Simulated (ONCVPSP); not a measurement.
**Configuration tests for Ac (ONCV)**

| Property | Result |
| --- | --- |
| Element | Ac (Z = 89) |
| Generator | ONCVPSP 4.0.1 |
| Type | optimised norm-conserving Vanderbilt (ONCV) |
| Functional | PBE |
| Relativity | non-relativistic |
| Frozen core | [Xe] 4f14 5d10 |
| Valence charge | 11 |
| Reference configuration | 6s2 6p6 6d2 7s1 |
| Partial waves | 6s+7s: rc 3.35 bohr, ncon 5, nbas 9, qcut 3.5 1/bohr, 3 projectors, debl 2.2 Ha; 6p: rc 2.15 bohr, ncon 4, nbas 8, qcut 3.9 1/bohr, 2 projectors, debl 3.2 Ha; 6d: rc 4.00 bohr, ncon 4, nbas 8, qcut 4.4 1/bohr, 1 projector; f scattering state at 0.03 Ha: rc 3.65 bohr, ncon 3, nbas 7, qcut 3.3 1/bohr, 1 projector |
| Local potential | polynomial inside 1.80 bohr (lpopt 2, dvloc0 6 Ha) |
| Core correction | Teter function fitted to the true core (icmod 2), fcfact 0.3 |

In the f channel the program set the typed energies aside and used -0.140 Ha.

Energies are relative to the spin-unpolarised reference configuration 6s2 6p6 6d2 7s1; without spin polarisation the order of configurations can differ from experiment.

```
valence configuration  charge  ΔE all-electron (eV)  error AE − PS (meV)
      6s2 6p6 6d1 7s1      +1                 5.495                 -3.9
      6s2 6p6 6d1 7s0      +2                15.371                 +0.6
```

(1) What are ΔE and the potential's error for 6s2 6p6 6d1 7s2?

(2) What are ΔE and the potential's error for 6s2 6p6 6d2 7s0?

Levels in the configuration 6s2 6p6 6d1 7s1:

```
level  all-electron (eV)  pseudo (eV)
   6s            -37.760      -37.733
   6p            -25.488      -25.486
   6d             -8.666       -8.676
   7s             -7.566       -7.561
```

Answers

(1) ΔE = 0.088 eV all-electron; the error (AE − PS) is -9.0 meV.

(2) ΔE = 4.634 eV all-electron; the error (AE − PS) is -1.9 meV.

Timing: the ONCVPSP run behind this took 4.8 s of wall time on one thread (processor not recorded).
